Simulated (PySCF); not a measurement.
# Structure from 2D NMR

Compound of formula C$_{5}$H$_{5}$F$_{3}$Si. Correlations simulated from computed shifts and the bond graph:

HSQC (one-bond C–H):
```tsv
δH	δC
7.45	153.8
6.85	138.2
6.46	137.4
```

COSY cross peaks (H two or three bonds apart, from the bond graph; peaks can be absent where the dihedral angle is near 90°):
```tsv
δH	δH
7.45	6.46
6.85	4.74
6.46	4.74
```

HMBC (two and three bonds, from the bond graph):
```tsv
δH	δC
7.45	157.1, 138.2, 137.4, 131.7
6.85	157.1, 153.8, 137.4, 131.7
6.46	157.1, 153.8, 138.2
4.74	157.1, 153.8, 138.2, 137.4
```

Carbons without hydrogens: δ 157.1, 131.7.

No solvent, non-relativistic Hamiltonian, one computed conformer, rapidly exchanging positions averaged. Geometry from GFN2-xTB; NMR shieldings at PBE0/pcSseg-1/GIAO; PySCF 2.14.0 with density-fitted response routines.

Referencing at the same level of theory: ¹H and ¹³C vs TMS.

Exchangeable hydrogens are left out of these lists.

**Question.** Assemble the structure.

**Answer.** `FC(F)(F)C1=C[SiH2]C=C1`.

Numbering as in the mapped SMILES `[F:1][C:2]([F:3])([F:4])[C:5]1=[CH:6][SiH2:7][CH:8]=[CH:9]1`; H(Xn) means a hydrogen on atom n.

1. δC 157.1 is C5, a fully substituted alkene carbon.
2. δC 153.8 is C9, an alkene CH (δH 7.45).
3. δC 138.2 is C6, an alkene CH (δH 6.85).
4. δC 137.4 is C8, an alkene CH (δH 6.46).
5. δC 131.7 is C2, a CF3 carbon.
6. HMBC from δH 7.45 reaches the proton-free carbons C5, C2.
7. HMBC from δH 6.85 reaches the proton-free carbons C5, C2.
8. HMBC from δH 6.46 reaches the proton-free carbon C5.
9. HMBC from δH 4.74 reaches the proton-free carbon C5.
10. COSY links 7.45–6.46, 6.85–4.74, 6.46–4.74.

The data come from this structure; uniqueness wasn't tested.

Shifts are as computed. Against solution values, carbons near 30 ppm lie about +3 ppm off and those near 130 ppm about +5 ppm. Of 1211 compounds with measured shifts, 218 miss one by over three times the rms of a fit or turn the order of signals round; such compounds aren't used in these exercises.

The PBE0/pcSseg-1 NMR shielding run behind this (14 atoms in its input) took 85 s of wall time on one thread of AMD EPYC, with a peak memory of 0.88 GiB. The host was shared with other jobs.
